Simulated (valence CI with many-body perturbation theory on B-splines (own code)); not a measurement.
# Es60+: one-electron terms

Method: valence CI with perturbative core correlation (CI+MBPT): three valence electrons over a frozen Dirac-Fock core [Kr], a basis of 7 s, 7 p, 8 d, 6 f, 4 g, 1 h functions for each j, with the one-electron correlation potential Σ1, the two-electron term Σ2, the three-electron term Σ3, Breit, model QED; selected CI, second order for the rest, scaled by the run's own slope (own B-spline code, finite nucleus).

The last digits are not significant, and no measured levels were compared; by estimate large intervals hold to a few tenths of a per cent, small ones and those within an open d or f shell to about a per cent. Excitations out of the core, of the other parity, are not computed and may begin above about 206 eV (a cautious bound); beyond it only levels of the ground parity were kept, without lifetimes.

These are the spectroscopic orbitals of the CI (the correlating ones are not listed), shaped by the core and the other valence electrons. h is the expectation value of the core's Dirac-Fock operator, without the valence repulsion; Σ1 is computed up to l = 3 at one energy for each symmetry, that of its lowest orbital but kept below the first core excitation, so for empty shells it is not the orbital's own correlation shift; Breit and QED include the response of the core.

| Orbital | h (hartree) | Σ1 (cm⁻¹) | Breit (cm⁻¹) | QED (cm⁻¹) | ⟨r⟩ (bohr) |
| --- | --- | --- | --- | --- | --- |
| 5s1/2 | -107.26 | -13601 | 20716 | 15389 | 0.4501 |
| 6s1/2 | -70.449 | -5499 | 10876 | 8268 | 0.6839 |
| 7s1/2 | -49.847 | -2897 | 6318 | 4925 | 0.9674 |
| 5p1/2 | -104.04 | -14262 | 31718 | 2274 | 0.4494 |
| 6p1/2 | -68.692 | -5925 | 17033 | 1247 | 0.6866 |
| 7p1/2 | -48.785 | -3162 | 9902 | 752 | 0.9738 |
| 5p3/2 | -96.564 | -11153 | 15609 | 2881 | 0.4864 |
| 6p3/2 | -64.653 | -4905 | 8616 | 1608 | 0.7309 |
| 7p3/2 | -46.352 | -2688 | 5968 | 980 | 1.026 |
| 4d3/2 | -151.51 | -26260 | 31117 | -2041 | 0.2723 |
| 5d3/2 | -91.79 | -13270 | 14114 | -735 | 0.4780 |
| 6d3/2 | -62.037 | -6152 | 7751 | -381 | 0.7306 |
| 4d5/2 | -148.21 | -24537 | 19718 | -426 | 0.2797 |
| 5d5/2 | -90.273 | -12836 | 9077 | -27.5 | 0.4869 |
| 6d5/2 | -61.199 | -5895 | 5032 | 4.9 | 0.7414 |
| 4f5/2 | -137.06 | -50637 | 11905 | -2225 | 0.2509 |
| 5f5/2 | -85.391 | -13117 | 5376 | -871 | 0.4659 |
| 4f7/2 | -136.04 | -41665 | 4686 | -1487 | 0.2541 |
| 5f7/2 | -84.9 | -12221 | 2204 | -533 | 0.4695 |
| 5g7/2 | -81.237 |  | 223 | -454 | 0.4278 |
| 5g9/2 | -81.042 |  | -701 | -300 | 0.4296 |

Among the shells of the start configuration 4d3, Σ1 is largest in size for 4d3/2, where it is 0.079 % of h.

Lowest root of each symmetry, sizes in configuration state functions:

| J | Parity | Roots | Reference | Variational | Second order | Change by selected CI (cm⁻¹) | Change by second order (cm⁻¹) |
| --- | --- | --- | --- | --- | --- | --- | --- |
| 1/2 | even | 2 | 59 | 2158 | 2452 | -2932 | -1 |
| 3/2 | even | 5 | 104 | 4020 | 4264 | -3187 | -1 |
| 5/2 | even | 5 | 126 | 4820 | 5529 | -2228 | -1 |
| 7/2 | even | 3 | 123 | 4530 | 6052 | -2740 | -1 |
| 9/2 | even | 3 | 107 | 3851 | 5523 | -2665 | -1 |
| 11/2 | even | 1 | 75 | 2577 | 4706 | -2632 | -1 |
| 1/2 | odd | 2 | 71 | 3360 | 2252 | -2636 | 0 |
| 3/2 | odd | 3 | 126 | 5832 | 5734 | -3909 | -1 |
| 5/2 | odd | 4 | 150 | 6608 | 8226 | -4235 | -1 |
| 7/2 | odd | 3 | 150 | 6214 | 4390 | -1984 | -1 |
| 9/2 | odd | 3 | 128 | 5937 | 3426 | -2072 | -1 |
| 11/2 | odd | 2 | 95 | 4819 | 2485 | -2433 | -2 |

Run time: the calculation behind this took 38 s (wall time) on one thread of Intel Xeon at 2.3 GHz. The host was shared with other jobs.
